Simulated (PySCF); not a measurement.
Compound: C3H11NSi2.
SMILES: `[SiH3]N[SiH2]C(=C)C`

A linear-response calculation (PySCF, def2-SVPD basis, gas phase, vertical, core orbitals frozen in the response) gave these numbers; the functional is withheld.

Orbital energies (eV): HOMO-3 -11.26, HOMO-2 -10.75, HOMO-1 -9.33, HOMO -9.26, LUMO 1.62, LUMO+1 1.72, LUMO+2 2.25.

| state | E (eV) | f | main configurations (H = HOMO, L = LUMO) |
| --- | --- | --- | --- |
| S1 | 6.36 | 0.0047 | H→L (74%), H→L+1 (12%) |
| S2 | 6.44 | 0.0027 | H→L+1 (75%), H-2→L (11%), H→L (8%) |
| S3 | 6.99 | 0.298 | H-1→L (92%) |
| S4 | 7.13 | 0.028 | H-1→L+1 (82%) |
| S5 | 7.56 | 0.0053 | H-2→L (44%), H→L+2 (13%), H→L (10%) |
| S6 | 7.59 | 0.0098 | H-1→L+2 (58%), H-1→L+3 (14%), H→L+2 (8%) |

Triplets, Tamm–Dancoff:

```json
{"state": "T1", "E (eV)": "4.31", "λ (nm)": "287.6", "main configurations (H = HOMO, L = LUMO)": "H-1→L (77%), H-1→L+1 (16%)"}
{"state": "T2", "E (eV)": "5.96", "λ (nm)": "208.0", "main configurations (H = HOMO, L = LUMO)": "H→L (65%), H-2→L (24%)"}
{"state": "T3", "E (eV)": "6.13", "λ (nm)": "202.3", "main configurations (H = HOMO, L = LUMO)": "H→L+1 (77%)"}
{"state": "T4", "E (eV)": "7.08", "λ (nm)": "175.1", "main configurations (H = HOMO, L = LUMO)": "H-1→L+1 (68%), H-1→L (14%)"}
```

Vertical ionisation energy by ΔSCF with the same functional: 9.35 eV. Mean static polarisability: 98.1 au.

**Question.** Which of these was used?
A. PBE0
B. wB97X-D
C. PBE
D. HF

**Answer.** B. wB97X-D is range-separated, 22% exact exchange at short range and 100% at long range (ω = 0.2 bohr⁻¹). In this run −ε(HOMO) = 9.26 eV differs from the ΔSCF value by -0.09 eV, and S1 differs from the orbital gap of 10.88 eV by -4.51 eV. The ratio −ε(HOMO)/IP is 0.99. Small neutral molecules mostly give 0.89 to 0.99 with wB97X-D, 0.5 to 0.7 with PBE, 0.7 to 0.83 with PBE0; with Hartree–Fock the ratio is 1 or more (Koopmans' value less the relaxation energy is the ΔSCF value). The other options: PBE, a GGA without exact exchange; HF, time-dependent Hartree–Fock, 100% exact exchange; PBE0, a global hybrid with 25% exact exchange.

Level of theory: TDDFT wB97X-D/def2-SVPD, vertical, gas phase, core orbitals frozen in the response in PySCF 2.14.0, density-fitted response routines. Geometry: PBE0-D3(BJ)/def2-SVP, one conformer, isolated molecule.

The run took 2.5 min wall on Arm Neoverse V1, one thread, no GPU, shared host.

Shape of the structure used: `[CH2:1]=[C:2]([CH3:3])[SiH2:4][NH:5][SiH3:6]`: C1–C2–Si4–N5 -2°, C2–Si4–N5–Si6 -83°.
